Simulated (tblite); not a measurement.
C₂H₄N, charge -1, singlet, geometry from GFN2-xTB; IPEA1-xTB run with tblite 0.6.0.

Here is a job for tblite.
```
$ tblite run mol.xyz --method ipea1 --charge -1 --spin 0 --json tblite.json --no-restart

# file mol.xyz
7

C      0.00053708    -0.29763305     0.73739135
N      0.02207973     0.89812000    -0.00210434
C     -0.01524667    -0.30069722    -0.73598944
H     -0.91663414    -0.64909318     1.27941084
H     -0.94380325    -0.65436763    -1.25676992
H      0.91065294    -0.69406156     1.25992935
H      0.88348383    -0.69933602    -1.27625141
```

### Question
Predict the main parts of the log of this tblite run.

### Answer

```
xTB calculator
 | screened Coulomb repulsion
 | Coulomb electrostatics
 |  * isotropic Klopman-Ohno-Mataga-Nishimoto electrostatics
 |  * onsite third-order electrostatics
 | DFT-D3(BJ) dispersion correction

halogen bonding energy    0.0000000000000E+00 Eh
repulsion energy          1.4490482161725E-01 Eh
dispersion energy        -1.3041448714433E-03 Eh
number of electrons       1.8000000000000E+01 e
integral cutoff           4.0000000000000E+01 bohr

------------------------------------------------------------
  cycle        total energy    energy error   density error
------------------------------------------------------------
      1     -10.53994372546  -1.0683544E+01   6.1166816E-01
      2     -10.83290455535  -2.9296083E-01   3.7307737E-01
      3     -10.90783529625  -7.4930741E-02   2.3296826E-01
      4     -10.98207603224  -7.4240736E-02   2.9041661E-02
      5     -10.98465791881  -2.5818866E-03   1.4957506E-02
      6     -10.98567407316  -1.0161543E-03   4.4480033E-03
      7     -10.98576332874  -8.9255583E-05   3.9236778E-04
      8     -10.98576410894  -7.8020187E-07   6.5156397E-06
------------------------------------------------------------

electronic energy        -1.1129364785690E+01 Eh
total energy             -1.0985764108944E+01 Eh

Post processing:
 | Mayer-Wiberg bond orders

[Info] JSON dump of results written to 'tblite.json'
```
